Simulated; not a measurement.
Consider the redistribution: `O=C=[N][Hf]([OH])([OH])[F]` + `[CH3][AlH][I]` → `[OH][Hf]([OH])([F])[I]` + `[CH3][AlH][N]=C=O`.

Gas-phase electronic energies from the program, PBE0-D4/def2-TZVP geometries. CCSD(T)/CBS adds triple-zeta CCSD(T) − MP2 to the extrapolated MP2 energy (def2 sets, frozen cores). def2 core potentials past Kr. For Hf, I outer-core shells are correlated without core-valence functions, which leaves a few kJ/mol of doubt a bond. Each species was taken in one conformer, which may not be the lowest.

```
                     species  CCSD(T)/CBS(def2) energy (Eh)
`O=C=[N][Hf]([OH])([OH])[F]`                     -467.45209
             `[CH3][AlH][I]`                     -579.97603
    `[OH][Hf]([OH])([F])[I]`                     -596.97513
         `[CH3][AlH][N]=C=O`                     -450.45557
```

(1) Work out ΔE.

Largest T1 diagnostic among the species: 0.017.

## Answers

(1) ΔE = (-596.97513) + (-450.45557) − (-467.45209) − (-579.97603) = -0.00258 Eh = -1.6 kcal/mol.

Wall-clock times of runs on species here: PBE0-D4/def2-TZVP vibrational analysis (3 runs), 60 to 87 s each. They ran on 2 to 4 threads of Intel Xeon 6975P-C (where recorded). Some shared hosts; development build.
